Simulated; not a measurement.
Task: Species: the thorium ion Th5+. Configuration: [Hg] 6p5. Method: scalar-relativistic Kohn-Sham, SCAN, spin-polarised, spherical densities, finite nucleus; open shells are filled with parallel spins first (spin-orbit coupling, left out, can overturn this in heavy ions); meta-GGA in the generalised Kohn-Sham scheme; Fermi nuclear charge, rms radius 5.7848 fm; computed with a radial shooting solver on a logarithmic mesh with Libxc functionals. Some entries of the table are withheld. Estimate them.

| orbital | occ. | eigenvalue (hartree) | <1/r> (bohr^-1) | r(max) (bohr) |
|---|---|---|---|---|
| 1s up | 1 | -4045.364 | 117.9 | 0.008451 |
| 1s down | 1 | -4045.363 | 117.9 | 0.008451 |
| 2s up | 1 | -752.9256 | 27.81 | 0.04992 |
| 2s down | 1 | -752.9245 | 27.81 | 0.04992 |
| 2p up | 3 | -630.6068 | 23.49 | 0.04242 |
| 2p down | 3 | -630.6052 | 23.49 | 0.04242 |
| 3s up | 1 | -190.6122 | 10.27 | 0.1411 |
| 3s down | 1 | -190.6109 | 10.27 | 0.1411 |
| 3p up | 3 | -156.3024 | 9.050 | 0.1433 |
| 3p down | 3 | -156.3010 | 9.050 | 0.1433 |
| 3d up | 5 | -125.3574 | 8.409 | 0.1172 |
| 3d down | 5 | -125.3558 | 8.409 | 0.1172 |
| 4s up | 1 | -49.53880 | 4.468 | 0.3149 |
| 4s down | 1 | -49.53719 | 4.468 | 0.3149 |
| 4p up | 3 | -38.27392 | 3.958 | 0.3352 |
| 4p down | 3 | -38.27250 | 3.958 | 0.3352 |
| 4d up | 5 | -26.51420 | 3.572 | 0.3388 |
| 4d down | 5 | -26.51216 | 3.572 | 0.3388 |
| 4f up | 7 | -13.97144 | 3.221 | 0.2966 |
| 4f down | 7 | -13.96866 | 3.221 | 0.2966 |
| 5s up | 1 | -12.29039 | 1.988 | 0.6603 |
| 5s down | 1 | -12.28965 | 1.986 | 0.6604 |
| 5p down | 3 | -8.86226 | 1.724 | (1) |
| 5p up | 3 | -8.86180 | 1.724 | (2) |
| 5d up | 5 | -5.12115 | 1.425 | 0.8304 |
| 5d down | 5 | -5.11618 | 1.427 | 0.8306 |
| 6s up | 1 | -3.40341 | (3) | (4) |
| 6s down | 1 | -3.35443 | (5) | (6) |
| 6p up | 3 | -2.50608 | 0.7329 | 1.632 |
| 6p down | 2 | -2.45974 | 0.7304 | 1.650 |

Result: 
(1) 5p down r(max) (bohr): 0.7326
(2) 5p up r(max) (bohr): 0.7321
(3) 6s up <1/r> (bohr^-1): 0.8698
(4) 6s up r(max) (bohr): 1.406
(5) 6s down <1/r> (bohr^-1): 0.8730
(6) 6s down r(max) (bohr): 1.398

The calculation behind this took 0.48 s on one thread (processor not recorded).
